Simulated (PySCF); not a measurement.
The scaffold cyclopropyl-X carries different groups X. Isolated molecules, 0 K electronic values unless said otherwise. One relaxed conformer stands for each flexible species; it need not be the lowest. Strings in code marks are SMILES.

The T1 excitation (TDA) from two functionals at the same geometries (B3LYP-D3(BJ)/def2-TZVP), both in PySCF: PBE-D3(BJ)/def2-TZVP and B3LYP-D3(BJ)/def2-TZVP. B3LYP has the VWN-RPA correlation part, as in Gaussian. Excitations are Tamm–Dancoff values on a coarser integration grid. The basis has no diffuse functions, so Rydberg states are missing or too high.

| species | PBE-D3(BJ)/def2-TZVP (eV) | B3LYP-D3(BJ)/def2-TZVP (eV) |
|---|---|---|
| X = amino (`C1(N)CC1`) | 5.73 | 6.08 |
| X = methylthio (`S(C)C1CC1` (C–S–C–C torsion 76°)) | 4.73 | 4.93 |
| X = vinyl (`C=CC1CC1` (C–C–C–C torsion 145°)) | 4.30 | 4.30 |
| X = AlH2 (`[AlH2][CH]1CC1`) | 4.22 | 4.62 |

Over these rows, drawn at random from the members with no instability flagged (it was tested for open shells, ions and some series alone), PBE minus B3LYP-D3(BJ): mean -0.24 eV, from -0.40 eV to 0.00 eV.
